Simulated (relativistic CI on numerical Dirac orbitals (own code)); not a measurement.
## Electric-dipole lines of Sg C

These numbers are calculated, not measured: Dirac-Coulomb-Breit CI, orbitals from a KLI potential per configuration, model QED (radiative potential, 1s self-energy scaled to tabulated hydrogen-like ionisation energies), unscaled Slater integrals (own radial code, finite nucleus).

CI space (outside the closed core 1s2): 2s2 2p3, 2s 2p4, 2p5, 2s2 2p2 3s, 2s2 2p2 3p, 2s2 2p2 3d, 2p4 3s, 2p4 3p, 2s 2p3 3s, 2p4 3d, 2s 2p3 3p, 2s2 2p2 4s, 2s 2p3 3d, 2s2 2p2 4p, 2s2 2p2 4d, 2s2 2p2 4f, 2s2 2p 3s2, 2s2 2p 3s 3p, 2s2 2p 3s 3d, 2s2 2p2 5s, 2s2 2p 3p2, 2s2 2p2 5p, 2s2 2p2 5d, 2s2 2p2 5f, 2s2 2p2 5g, 2s2 2p 3p 3d, 2s 2p2 3s2, 2s2 2p 3d2, 2s 2p3 4s, 2s 2p3 4p, 2s 2p2 3s 3p, 2s 2p3 4d, 2s 2p3 4f, 2s 2p2 3s 3d, 2s 2p2 3p2, 2s 2p2 3p 3d. Levels of other configurations are missing.

| λ vac (Å) | Lower | Upper | A (s⁻¹) | E lower (10³ cm⁻¹) | E upper (10³ cm⁻¹) |
| --- | --- | --- | --- | --- | --- |
| 0.4361 | 2s2 2p3 2P°_3/2 [1] | 2s2 2p2 3d 2D_3/2 [56] | 8.03e+15 | 0 | 229279 |
| 0.4362 | 2s2 2p3 2P°_3/2 [1] | 2s2 2p2 3d 2D_5/2 [55] | 9.66e+15 | 0 | 229233 |
| 0.4522 | 2s2 2p3 2D°_5/2 [3] | 2s2 2p2 4d 2F_7/2 [166] | 3.40e+15 | 66287 | 287444 |
| 0.4692 | 2s2 2p3 2D°_5/2 [3] | 2s 2p3 3p 2F_7/2 [118] | 2.76e+15 | 66287 | 279413 |
| 0.4699 | 2s2 2p3 2P°_3/2 [1] | 2s 2p3 3p 2D_5/2 [35] | 2.82e+15 | 0 | 212820 |
| 0.5982 | 2s2 2p3 4S°_3/2 [2] | 2s2 2p2 3d 2D_5/2 [66] | 7.38e+15 | 66165 | 233343 |
| 0.5984 | 2s2 2p3 2D°_5/2 [3] | 2s2 2p2 3d 2F_7/2 [67] | 1.06e+16 | 66287 | 233413 |
| 0.5986 | 2s2 2p3 4S°_3/2 [2] | 2s2 2p2 3d 2F_5/2 [65] | 1.99e+15 | 66165 | 233210 |
| 0.5987 | 2s2 2p3 4S°_3/2 [2] | 2s2 2p2 3d 2P_3/2 [64] | 4.22e+15 | 66165 | 233191 |
| 0.5991 | 2s2 2p3 2D°_5/2 [3] | 2s2 2p2 3d 2F_5/2 [65] | 3.19e+15 | 66287 | 233210 |
| 0.6002 | 2s 2p4 4P_5/2 [5] | 2s 2p3 3d 4D°_7/2 [82] | 8.85e+15 | 71199 | 237814 |
| 0.6003 | 2s 2p4 4P_5/2 [5] | 2s 2p3 3d 2D°_5/2 [81] | 4.99e+15 | 71199 | 237776 |
| 0.6004 | 2s2 2p3 2P°_3/2 [1] | 2s2 2p2 3d 2D_5/2 [18] | 6.59e+15 | 0 | 166550 |
| 0.6008 | 2s2 2p3 2P°_1/2 [4] | 2s2 2p2 3d 2D_3/2 [70] | 6.42e+15 | 67120 | 233574 |
| 0.6009 | 2s 2p4 2S_1/2 [6] | 2s 2p3 3d 2P°_3/2 [87] | 4.41e+15 | 72695 | 239101 |
| 0.6012 | 2s 2p4 2P_3/2 [7] | 2s 2p3 3d 2D°_5/2 [86] | 9.29e+15 | 72718 | 239046 |
| 1.3688 | 2s2 2p3 2D°_5/2 [3] | 2s 2p4 2D_3/2 [11] | 7.80e+14 | 66287 | 139343 |
| 1.3752 | 2s2 2p3 2P°_3/2 [1] | 2s 2p4 2P_3/2 [7] | 9.61e+14 | 0 | 72718 |
| 1.3851 | 2s 2p4 2P_3/2 [7] | 2p5 2P°_3/2 [15] | 9.42e+14 | 72718 | 144917 |
| 1.3897 | 2s2 2p3 2D°_5/2 [3] | 2s 2p4 2D_5/2 [10] | 4.42e+14 | 66287 | 138244 |
| 1.6854 | 2s2 2p2 3p 2P°_3/2 [16] | 2s2 2p2 4d 2D_5/2 [41] | 6.86e+14 | 161297 | 220630 |
| 1.7083 | 2s2 2p2 3d 2G_7/2 [53] | 2s2 2p2 4f 2H°_9/2 [173] | 1.37e+15 | 229070 | 287609 |
| 1.7111 | 2s2 2p2 3d 2D_3/2 [17] | 2s2 2p2 4f 2F°_5/2 [42] | 1.36e+15 | 162354 | 220797 |
| 1.8080 | 2s2 2p2 3d 2G_9/2 [63] | 2s2 2p2 4f 2H°_11/2 [181] | 1.38e+15 | 233096 | 288404 |
| 1.8087 | 2s2 2p2 3d 4D_7/2 [62] | 2s2 2p2 4f 4G°_9/2 [178] | 1.18e+15 | 233020 | 288309 |
| 1.8166 | 2s2 2p2 3d 2D_5/2 [18] | 2s2 2p2 4f 2F°_7/2 [43] | 1.36e+15 | 166550 | 221599 |
| 3.8800 | 2s2 2p2 4d 2D_5/2 [41] | 2s2 2p2 5f 2F°_7/2 [94] | 2.58e+14 | 220630 | 246403 |
| 3.9043 | 2s2 2p2 4f 2F°_5/2 [42] | 2s2 2p2 5g 2G_7/2 [95] | 4.22e+14 | 220797 | 246410 |
| 3.9918 | 2s2 2p2 4f 2F°_7/2 [43] | 2s2 2p2 5g 2G_9/2 [96] | 4.24e+14 | 221599 | 246650 |
| 4.7639 | 2s2 2p2 3s 2D_5/2 [21] | 2s2 2p2 3p 2F°_7/2 [47] | 7.43e+13 | 206779 | 227770 |

Terms are leading LS components. Brackets give the number of a level in order of energy, since labels repeat. The list gives strong lines, with weight on those to low levels, without lines whose two gauges differ by over a factor of 2.5, among the lowest 195 of 1461 levels, so that lines to higher ones, which can be the strongest, are missing. Levels whose partners in the same complex of configurations lie outside the list can be far off, and so can their lines. Rates are taken at the computed energies, electric ones in the length gauge.

At this charge energies of transitions that change n are usually good to better than 1 %, and those within a shell (Δn = 0) to a few per cent.

(1) From the table, what is the radiative lifetime of 2s2 2p2 3d 2F_5/2?

Results:

(1) The listed rates from this level add up to about 5.18e+15 s⁻¹, 100 % of its decay; with all channels τ = 1.93e-16 s.

LS names give the leading component of a level, which can be under half, so a name can repeat, a term be missing and a line seem to break the LS rules.

Cost: the run behind this needed 4 s on one thread (processor not recorded).
